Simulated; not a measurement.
Reactions of `CN(C)B[SiH3]`.

Isolated molecules relaxed with PBE0-D4/def2-TZVP; ΔE leaves out vibrations. CCSD(T)/CBS is the MP2 limit (def2-TZVPP, def2-QZVPP) plus CCSD(T) − MP2 in def2-TZVPP, frozen cores. This one scheme is used for every species, atoms too. Functionals use def2-TZVPP. Open shells (•) are unrestricted, without spin–orbit coupling. Spin–orbit coupling would lower the free atoms: a little for B, C, Si. def2 core potentials past Kr. For In outer-core shells are correlated without core-valence functions, so the limit isn't a true one: a few kJ/mol of doubt a bond, and 10 to 20 or more in all where bonds break to atoms. Each species was taken in one conformer, which may not be the lowest.

```
                                                                  reaction  CCSD(T)/CBS(def2) (kcal/mol)
               `CN(C)B[SiH3]` + `BC[SiH2]S` → `BC[SiH2]S[SiH3]` + `BN(C)C`                         -19.2
`CN(C)B[SiH3]` + `[OH][In]([OH])[OH]` → `C[O][In]([OH])[OH]` + `CNB[SiH3]`                           9.7
               `CN(C)B[SiH3]` + `BN[SiH2]C` → `BN(C)[SiH2]C` + `CNB[SiH3]`                           2.1
                                   `CN(C)B[SiH3]` + CH₄ → `CBN(C)C` + SiH₄                          -1.8
                   `CN(C)B[SiH3]` + `[SiH3]P` → `[SiH3]P[SiH3]` + `BN(C)C`                         -10.9
                                   `CN(C)B[SiH3]` + H–F → `CN(C)BF` + SiH₄                             ?
                             `CN(C)B[SiH3]` → B• + 2 C• + 10 H• + N• + Si•                        1283.7
                                             `CN(C)B[SiH3]` → `BCN[SiH2]C`                             ?
                     `CN(C)B[SiH3]` + `OC(=S)S` → `CSC(O)=S` + `CNB[SiH3]`                          -4.2
                     `CN(C)B[SiH3]` + CH₃NH₂ → `CNB[SiH3]` + dimethylamine                             ?
```

Q: Fill in the missing values. (Best estimate.)

A: The calculation gave: `CN(C)B[SiH3]` + H–F → `CN(C)BF` + SiH₄: -34.6 kcal/mol; `CN(C)B[SiH3]` → `BCN[SiH2]C`: +6.6 kcal/mol; `CN(C)B[SiH3]` + CH₃NH₂ → `CNB[SiH3]` + dimethylamine: +0.7 kcal/mol.

Largest T1 diagnostic: 0.017, for `[OH][In]([OH])[OH]`.

Wall times of runs on species here (2 to 15 atoms): PBE0-D4/def2-TZVPP single point (21 runs), 0.15 to 6 s each on 2 to 4 threads; MP2/def2-QZVPP single point (15 runs), 4.1 to 55 s each on 2 to 4 threads, plus one NVIDIA H100 GPU for 2 of the runs; PBE0-D4/def2-TZVP relaxation (21 runs), 0.76 s to 2.6 min each on 2 to 4 threads, plus one NVIDIA H100 GPU for 2 of the runs; PBE0-D4/def2-TZVP vibrational analysis (16 runs), 1.2 s to 5 min each on 2 to 4 threads, plus one NVIDIA H100 GPU for one of the runs. They ran on various AMD EPYC, Arm Neoverse and Intel Xeon processors (where recorded). Some hosts and some GPUs were shared with other jobs. The program was a development build.
